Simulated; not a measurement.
Total energies of cis-ZrF2(amdMe)2 (C8H18F2N4Zr) from the program at PBE0-D4/def2-TZVP, gas phase (1 Eh = 27.2114 eV = 2625.5 kJ/mol). The reference geometry is relaxed at PBE-D4/def2-SVP.

```xyz
33

Zr   -0.9300    1.1921    0.3549
F    -1.9124    1.6206    1.9812
F    -1.4439    2.6968   -0.7641
N    -1.1294   -1.0307    0.7438
C    -0.9688   -2.0205    1.7766
C    -1.7086   -1.2832   -0.4369
C    -2.1463   -2.6603   -0.8649
N    -1.8641   -0.1697   -1.1692
C    -2.3565   -0.1382   -2.5226
H    -1.9417   -2.3926    2.1791
H    -0.4135   -1.5776    2.6270
H    -0.3921   -2.9144    1.4375
H    -3.0467   -2.9649   -0.2892
H    -1.3577   -3.4080   -0.6452
H    -2.3929   -2.7037   -1.9410
H    -2.4155    0.9166   -2.8546
H    -3.3782   -0.5725   -2.6261
H    -1.6941   -0.6749   -3.2441
N     0.9840    1.5777    1.4170
C     1.4557    2.0122    2.7080
C     1.7841    1.1901    0.4042
C     3.2888    1.2166    0.4617
N     1.0813    0.8062   -0.6614
C     1.6672    0.3831   -1.9054
H     2.0427    1.2288    3.2443
H     0.5827    2.2574    3.3433
H     2.0935    2.9253    2.6535
H     3.7267    0.3944   -0.1360
H     3.6608    1.1470    1.5004
H     3.6627    2.1705    0.0327
H     0.8659    0.0293   -2.5835
H     2.3910   -0.4586   -1.7862
H     2.2054    1.2053   -2.4351
```

```
                 state   geometry  energy (Eh)
      charge 0 singlet  reference   -781.19563
      charge 1 doublet  reference   -780.92000
     charge -1 doublet  reference   -781.17789
free Zr atom (triplet)          –    -46.88229
 free F atom (doublet)          –    -99.67617
 free N atom (quartet)          –    -54.54382
 free C atom (triplet)          –    -37.80537
 free H atom (doublet)          –     -0.50104
```

In the def2 sets Zr takes a core potential; there is no spin–orbit coupling. Single mean-field runs in def2-TZVP are fitted with def2-universal-jkfit.

Task: Work out the vertical ionisation energy to the doublet.

Result: E(charge 1 doublet) − E(charge 0 singlet) = -780.92000 − (-781.19563) = 0.27563 Eh = 7.50 eV. For comparison, −ε of the highest occupied level is 6.07 eV at this level, 1.43 eV less.

Task: Work out the vertical electron affinity, to the doublet.

Result: E(charge 0 singlet) − E(charge -1 doublet) = -781.19563 − (-781.17789) = -0.01774 Eh = -0.48 eV; negative, so the extra electron isn't bound. The basis lacks diffuse functions, which makes affinities too small.

Task: Give the fundamental gap IE − EA, the Mulliken electronegativity (IE + EA)/2 and the hardness (IE − EA)/2.

Result: From the values in Eh: IE − EA = 0.27563 − (-0.01774) = 0.29337 Eh = 7.98 eV; (IE + EA)/2 = 3.51 eV; (IE − EA)/2 = 3.99 eV. The HOMO–LUMO gap of the same run is 5.21 eV, 2.77 eV smaller than the fundamental gap.

Task: What is the binding energy per atom against free atoms?

Result: Atoms: 1 × (-46.88229) + 2 × (-99.67617) + 4 × (-54.54382) + 8 × (-37.80537) + 18 × (-0.50104) = -775.87159 Eh. Binding: -775.87159 − (-781.19563) = 5.32404 Eh = 144.87 eV, or 4.39 eV for each of 33 atoms (no zero-point energy, no counterpoise term).

At PBE0-D4/def2-TZVP the highest occupied level of the charge -1 doublet lies above zero (up to 1.93 eV). By energy differences it is unbound by 0.48 eV (vertical, against the charge 0 singlet, at PBE0-D4/def2-TZVP) and held by the finite basis.

Time and hardware: 3 timed runs behind this (PBE0-D4/def2-TZVP single point; inputs of 33 atoms) took 5.5 to 6.5 s of wall time each, on one NVIDIA H100 GPU, with 2 threads of AMD EPYC 7R13. Launch command: `dft run in.yaml --threads 2 --pin off --events-out ev --progress --plain --max-ram 22528MiB --backend cuda --devices 0, --max-vram 18GiB`. The hosts and some GPUs were shared with other jobs. The program was a development build.
